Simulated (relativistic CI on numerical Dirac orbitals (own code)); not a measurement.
**What each ingredient does to the levels of Mt34+**

Base calculation: Dirac-Coulomb-Breit CI, KLI orbitals optimised for each configuration, model QED, unscaled Slater integrals.

Configurations in the expansion (outside the closed core [Kr] 4d10): 4f¹⁴5s²5p⁶5d⁷, 4f¹⁴5s²5p⁶5d⁶5f, 4f¹⁴5s²5p⁵5d⁸, 4f¹⁴5s²5p⁶5d⁶6s, 4f¹⁴5s²5p⁶5d⁶5g, 4f¹⁴5s²5p⁵5d⁷5f, 4f¹⁴5s5p⁶5d⁸, 4f¹⁴5s²5p⁶5d⁵5f6s, 4f¹⁴5s²5p⁶5d⁶6p, 4f¹⁴5s²5p⁵5d⁷5g, 4f¹⁴5s5p⁶5d⁷5f, 4f¹⁴5s²5p⁶5d⁵6s6p, 4f¹⁴5s²5p⁶5d⁶6d, 4f¹⁴5s²5p⁵5d⁷6s, 4f¹⁴5s²5p⁶5d⁶7s, 4f¹⁴5s5p⁶5d⁷6s, 4f¹³5s²5p⁶5d⁸, 4f¹⁴5s²5p⁶5d⁵6s², 4f¹⁴5s²5p⁶5d⁴5f6s², 4f¹⁴5s²5p⁶5d⁴5g6s², 4f¹⁴5s²5p⁵5d⁵5f6s², 4f¹⁴5p⁶5d⁹, 4f¹⁴5p⁵5d¹⁰, 4f¹⁴5p⁵5d⁹5f. Double excitations out of closed p, d and f shells are left out; levels of such configurations are missing from the list, as are those of other unlisted configurations, and high levels can miss mixing partners. These lack a partner that the ground configuration has and come out too high: 4f¹⁴5s²5p⁵5d⁷5g, 4f¹⁴5s²5p⁵5d⁷6s, 4f¹³5s²5p⁶5d⁸.

Variants: (1) P86 correlation estimate; (2) configuration mixing switched off. Shifts of the energy above 4f¹⁴5s²5p⁶5d⁷ ⁴F9/2, in cm⁻¹, for the lowest level and the first level of each name with at least 55 % of one term (blank where a level changes its place among those of its configuration and J or its character, or is not in the variant):

| Level | Base | Δ(1) | Δ(2) |
| --- | --- | --- | --- |
| 4f¹⁴5s²5p⁶5d⁷ ⁴F9/2 | 0 | 0 | 0 |
| 4f¹⁴5s²5p⁶5d⁷ ⁴F7/2 | 249806 | -2 | -2145 |
| 4f¹⁴5s²5p⁶5d⁷ ⁴P5/2 | 279313 | 0 | -822 |
| 4f¹⁴5s²5p⁶5d⁷ ²H11/2 | 289291 | 0 | +1053 |
| 4f¹⁴5s²5p⁶5d⁷ ²F7/2 | 307163 | +1 | +251 |
| 4f¹⁴5s²5p⁶5d⁷ ²F5/2 | 315271 | +1 | +605 |
| 4f¹⁴5s²5p⁶5d⁷ ²D3/2 | 367813 | -1 | -3363 |
| 4f¹⁴5s²5p⁶5d⁷ ⁴F5/2 | 519896 | -3 | -4501 |
| 4f¹⁴5s²5p⁶5d⁷ ²H9/2 | 543606 | -2 | -1951 |
| 4f¹⁴5s²5p⁵5d⁸ ⁴G°11/2 | 1526700 | +873 | -2750 |

At this charge energies of transitions that change n are usually good to better than 1 %, and those within a shell (Δn = 0) to a few per cent. Terms inside the open d or f shell come out 10 to 20 % too wide with unscaled integrals.

Ionisation energy from the two ground configurations alone: base 1154.2 eV; P86 correlation estimate 1156.3 eV. The NIST ASD value (theoretical) is 1154 eV.

LS names give the leading component of a level, which can be under half, so a name can repeat, a term be missing and a line seem to break the LS rules.

Run times: 3 timed runs behind this took 12 to 14 s of wall time each, on one thread of Intel Xeon Platinum 8488C (Sapphire Rapids). The hosts were shared with other jobs, which can slow a run.
